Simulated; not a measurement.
Species: Am34+. Configuration: [Kr] 4d10 4f14 5s1. Calculated with a radial shooting solver on a logarithmic mesh with Libxc functionals: Dirac Kohn-Sham, PBE, spin-unpolarised, spherical densities, finite nucleus; Fermi nuclear charge, rms radius 5.9048 fm.

Radial electron density D(r) = 4 pi r^2 rho(r):

r (bohr)   D(r) (e/bohr)
0.0007777          19.70
0.0008839          23.28
0.001005           27.43
0.001151           32.53
0.001308           38.02
0.001487           44.26
0.00169            51.26
0.001921           59.05
0.002183           67.60
0.002481           76.86
0.00282            86.70
0.003205           96.95
0.003642           107.3
0.004173           118.2
0.004743           127.7
0.00539            136.1
0.006127           142.8
0.006963           147.5
0.007914           149.7
0.008995           149.4
0.01022            146.7
0.01162            142.2
0.01321            137.0
0.01501            132.5
0.0172             130.3
0.01954            132.2
0.02221            138.6
0.02525            149.2
0.02869            162.2
0.03261            174.5
0.03706            182.7
0.04212            183.8
0.04788            177.3
0.05441            165.6
0.06234            153.3
0.07085            148.1
0.08053            152.4
0.09153            164.1
0.104              175.8
0.1182             178.3
0.1344             166.7
0.1527             144.6
0.1736             122.7
0.1973             111.6
0.2242             114.2
0.2569             123.4
0.292              125.5
0.3318             113.8
0.3771             89.84
0.4286             61.49
0.4872             36.69
0.5537             19.30
0.6293             9.063
0.7153             3.792
0.8129             1.377
0.9314            0.3794
1.059            0.08650
1.203            0.01433
1.367           0.001629
1.554          0.0001199

D(r) has 4 maxima, at r = 0.00830, 0.0402, 0.114, 0.281 bohr, and minima at 0.0173, 0.0714, 0.204 bohr, inside which lie 2.09, 10.89, 30.55 electrons.

The run behind this took 0.11 s on one thread (processor not recorded).
